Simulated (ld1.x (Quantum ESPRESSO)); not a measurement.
Pseudopotential generation for strontium (Sr): TM, PBEsol, scalar-relativistic.

Input for ld1.x (Quantum ESPRESSO) 7.5:

```
&input
   title='Sr', zed=38., rel=1, dft='PBESOL', iswitch=3,
   config='[Kr] 4d0 5s2 5p0',
   nld=3, rlderiv=2.85, eminld=-5.0, emaxld=5.0, deld=0.02
 /
 &inputp
   pseudotype=2, tm=.true., lloc=2,
   nlcc=.true., new_core_ps=.true., rcore=0.80,
   file_pseudopw='Sr.UPF', file_wfcaegen='ae.wfc', file_wfcncgen='nc.wfc', file_beta='beta', file_chi='chi'
 /
3
4S  1  0   2.00   0.00  1.60  1.60  0.0
4P  2  1   6.00   0.00  2.60  2.60  0.0
4D  3  2   0.00   0.00  2.35  2.35  0.0
 &test
   configts(1)='4s2 4p6 4d0 5s2 5p0'
 /
```

Command:

```bash
ld1.x < Sr.in > Sr.out
```

The program printed (shortened: banner, matrices, multipoles, cross overlaps and the repeated all-electron block are left out):

```
Program LD1 v.7.5
     --------------------------- All-electron run ----------------------------

     Sr
     scalar relativistic calculation

     atomic number is 38.00
     dft =PBESOL   lsd =0 sic =0 latt =0  beta=0.20 tr2=1.0E-14
     Exchange-correlation= PBESOL
                           (   1   4  10   8   0   0   0)
     mesh =1221 r(mesh) = 100.72700 a.u. xmin = -7.00 dx = 0.01250
     1 Ry =  13.60569312 eV, c = 137.03599908

     n l     nl                  e(Ry)          e(Ha)          e(eV)
     1 0     1S 1( 2.00)     -1170.5637      -585.2818    -15926.3302
     2 0     2S 1( 2.00)      -158.5098       -79.2549     -2156.6360
     2 1     2P 1( 6.00)      -140.8774       -70.4387     -1916.7345
     3 0     3S 1( 2.00)       -24.4965       -12.2482      -333.2913
     3 1     3P 1( 6.00)       -18.8081        -9.4041      -255.8975
     4 0     4S 1( 2.00)        -3.0042        -1.5021       -40.8743
     4 1     4P 1( 6.00)        -1.6763        -0.8381       -22.8068
     3 2     3D 1(10.00)        -9.4090        -4.7045      -128.0156
     4 2     4D 1( 0.00)        -0.0946        -0.0473        -1.2873
     5 0     5S 1( 2.00)        -0.2599        -0.1299        -3.5360
     5 1     5P 1( 0.00)        -0.0932        -0.0466        -1.2683

     final scf error:  1.2E-15 reached in  28 iterations

     Etot =   -6355.151999 Ry,   -3177.575999 Ha,  -86466.247847 eV

     Ekin =    6516.559760 Ry,    3258.279880 Ha,   88662.312306 eV
     Encl =  -15309.427259 Ry,   -7654.713629 Ha, -208295.369173 eV
     Eh   =    2643.667896 Ry,    1321.833948 Ha,   35968.934117 eV
     Exc  =    -205.952396 Ry,    -102.976198 Ha,   -2802.125097 eV

     normalization and overlap integrals

     s(1S/1S) =  1.000000  <r> =   0.0392  <r2> =    0.0021  r(max) =   0.0257
     s(2S/2S) =  1.000000  <r> =   0.1726  <r2> =    0.0351  r(max) =   0.1459
     s(2P/2P) =  1.000000  <r> =   0.1504  <r2> =    0.0277  r(max) =   0.1165
     s(3S/3S) =  1.000000  <r> =   0.4925  <r2> =    0.2784  r(max) =   0.4382
     s(3P/3P) =  1.000000  <r> =   0.4988  <r2> =    0.2905  r(max) =   0.4328
     s(4S/4S) =  1.000000  <r> =   1.3568  <r2> =    2.0936  r(max) =   1.1911
     s(4P/4P) =  1.000000  <r> =   1.5677  <r2> =    2.8362  r(max) =   1.3330
     s(3D/3D) =  1.000000  <r> =   0.4984  <r2> =    0.3030  r(max) =   0.3772
     s(4D/4D) =  1.000000  <r> =   3.5091  <r2> =   15.9991  r(max) =   2.1168
     s(5S/5S) =  1.000000  <r> =   4.3154  <r2> =   21.2091  r(max) =   3.6690
     s(5P/5P) =  1.000000  <r> =   5.8619  <r2> =   39.6370  r(max) =   4.8303

     ------------------------ End of All-electron run ------------------------

     --------------------- Generating NC pseudopotential ---------------------

      Generating local pot.: lloc=2, matching radius rcloc =   2.3500

      Computing core charge for nlcc:

       r > 0.81 : true rho core
      Core charge pseudized with two Bessel functions
      Integrated core pseudo-charge :  18.49

      Wfc   4S  rcut= 1.588  Using Troullier-Martins method

      Wfc   4P  rcut= 2.618  Using Troullier-Martins method

     ------------------- End of pseudopotential generation -------------------

     Computing logarithmic derivative in   2.83966
     Computing logarithmic derivative in   2.83966
     Computing the partial wave expansion
     R is outside the sphere for l=    0 j= 0.00
     R is outside the sphere for l=    1 j= 0.00
       no projector for channel:   2

     ---------------------- Testing the pseudopotential ----------------------

     Sr
     scalar relativistic calculation

     atomic number is 38.00   valence charge is 10.00
     dft =PBESOL   lsd =0 sic =0 latt =0  beta=0.20 tr2=1.0E-14
     mesh =1221 r(mesh) = 100.72700 xmin = -7.00 dx = 0.01250

     n l     nl             e AE (Ry)        e PS (Ry)    De AE-PS (Ry)
     1 0     4S   1( 2.00)       -3.00421       -3.00422        0.00001
     2 1     4P   1( 6.00)       -1.67627       -1.67627        0.00000
     3 2     4D   1( 0.00)       -0.09461       -0.09461       -0.00000
     2 0     5S   1( 2.00)       -0.25989       -0.25760       -0.00229
     3 1     5P   1( 0.00)       -0.09321       -0.09344        0.00023

     eps = 4.7E-15  iter = 15

     Etot =   -6355.151999 Ry,   -3177.575999 Ha,  -86466.247847 eV
     Etotps =  -117.406594 Ry,     -58.703297 Ha,   -1597.398093 eV

     Ekin =      17.484420 Ry,       8.742210 Ha,     237.887654 eV
     Encl =    -119.796400 Ry,     -59.898200 Ha,   -1629.913051 eV
     Ehrt =      47.504631 Ry,      23.752315 Ha,     646.333430 eV
     Ecxc =     -65.883328 Ry,     -32.941664 Ha,    -896.388345 eV
     (Ecc =     -55.290071 Ry,     -27.645035 Ha,    -752.259734 eV)
     Epseu=       3.284083 Ry,       1.642041 Ha,      44.682219 eV

     ---------------------- End of pseudopotential test ----------------------
```

ld1.x takes every shell without a wave as core, so the model core holds the 5s electrons as well and exchange and correlation see them twice. This cancels in the reference configuration, but the file is broken for other ones, and its errors say nothing about a proper core correction.

Generation and configuration tests took about 2.1 s on one core of a shared server CPU.
